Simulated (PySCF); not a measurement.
Mean harmonic wavenumber (cm⁻¹) of eight silicon and germanium compounds: PBE-D3(BJ) beside B3LYP-D3(BJ), computed with PySCF for isolated molecules in the bases named; differences from unrounded values. The eight are the first of their class met in an unordered collection, after screening for sound electronic states; none was chosen by its value. Each level has its own optimised geometry.

| molecule | basis | B3LYP-D3(BJ) | PBE-D3(BJ) | difference |
|---|---|---|---|---|
| Si(CCH)2(Cl)(H) (C4H3ClSi), SMILES C#C[SiH](Cl)C#C | def2-SVP | 1032 | 999 | -33 |
| AsFH₄O₂Si, SMILES [AsH2][Si](O)(O)F | def2-SVP | 991 | 963 | -28 |
| C2H10OSi3, SMILES O=C[Si@H]([SiH3])C[SiH3] | def2-SVP | 1089 | 1055 | -34 |
| C₂H₁₀N₂Si₂, SMILES CN[Si@@H]1NC[SiH2]1 | def2-SVP | 1296 | 1260 | -36 |
| C4H5FSi, SMILES C#C/C(F)=C/[SiH3] | def2-SVP | 1120 | 1084 | -36 |
| CH₂ClFO₂Si, SMILES O=CO[Si@@H](F)Cl | def2-SVP | 932 | 900 | -32 |
| Ge(OMe)(SiH3) (CH₆GeOSi), SMILES C[O][Ge][SiH3] (connectivity only; charge and spin as stated), neutral, multiplicity 1 | def2-SVP | 1195 | 1158 | -37 |
| disilanyl(ethenyl)silane (C₂H₁₀Si₃), SMILES C=C[SiH2][SiH2][SiH3] | def2-SVP | 1137 | 1102 | -35 |

PBE-D3(BJ) lies below B3LYP-D3(BJ) in 8 and above it in 0 of the eight; the mean signed difference is -34 and the largest -37 cm⁻¹.
